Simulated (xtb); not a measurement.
xtb was given this input, a single point on SeF4 in a square-pyramidal geometry (the real molecule is a seesaw with two kinds of fluorine):
```
$ xtb coord --gfn 2 --json

# file coord
$coord
     -0.0038403770       0.0048019831       0.6792485251  se
      1.8295910520       2.4926358181      -0.6488426616  f
      2.5007475619      -1.8303829984      -0.6144861935  f
     -1.8223370170      -2.5017062578      -0.6341823364  f
     -2.4934935270       1.8213125776      -0.6685388046  f
$end
```

Task: What does this run give for the dipole moment, partial charges in atom order, total energy, HOMO-LUMO gap?

Result: 
| Property | Value |
|---|---|
| dipole moment | 2.48 D |
| partial charges in atom order | Se1 0.80, F2 -0.20, F3 -0.20, F4 -0.20, F5 -0.20 |
| total energy | -22.107722 Ha |
| HOMO-LUMO gap | 6.69 eV |
